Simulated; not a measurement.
Reactions of ClH3SSi, SMILES `S[SiH2]Cl`.

Calculated with an electronic-structure code (gas phase, PBE0-D4/def2-TZVP geometries, no zero-point term in ΔE). CCSD(T)/CBS is the MP2 limit (def2-TZVPP, def2-QZVPP) plus CCSD(T) − MP2 in def2-TZVPP, frozen cores. This one scheme is used for every species, atoms too. DFT in def2-TZVPP. No spin–orbit coupling; open shells (•) take unrestricted orbitals. Each species was taken in one conformer, which may not be the lowest.

```tsv
reaction	ωB97X-V (kcal/mol)	HF/CBS(def2) (kcal/mol)	CCSD(T)/CBS(def2) (kcal/mol)
`S[SiH2]Cl` + `OC(F)(F)N[SiH3]` → `[SiH3]N[SiH2]S` + `OC(F)(F)Cl`	20.4	22.3	19.6
`S[SiH2]Cl` + `C[NH][Al]([OH])[SH]` → `O[SiH](S)Cl` + `C[NH][AlH][SH]`	5.5	6.0	6.1
`S[SiH2]Cl` + `C[SiH2]N` → `C[SiH2]N[SiH2]Cl` + H₂S	-3.9	-5.1	-4.1
`S[SiH2]Cl` + `N=COCF` → `FC[SiH](S)Cl` + `N=CO`	-13.0	-10.0	-13.9
`S[SiH2]Cl` + `CCCCCO` → `OC[SiH](S)Cl` + `CCCC`	-5.7	-4.4	-5.8
`S[SiH2]Cl` + `OCS` → `SCO[SiH2]S` + HCl	-2.1	-1.1	-2.5
`S[SiH2]Cl` + CH₃SH → `CS[SiH2]S` + HCl	8.1	11.8	7.4
`S[SiH2]Cl` + `BF` → `FB[SiH2]S` + HCl	29.8	33.8	30.2
`S[SiH2]Cl` → H• + `S[SiH]Cl`•	95.8	76.7	96.7
`S[SiH2]Cl` + `C=N` → `C=N[SiH2]Cl` + H₂S	2.1	0.2	2.3
```

Largest T1 diagnostic: 0.014, for `S[SiH]Cl`•.

Wall times of runs on species here: PBE0-D4/def2-TZVP vibrational analysis (20 runs), 1.5 s to 10 min each. They ran on 2 to 4 threads of various AMD EPYC, Arm Neoverse and Intel Xeon processors (where recorded). Some shared hosts; development build.
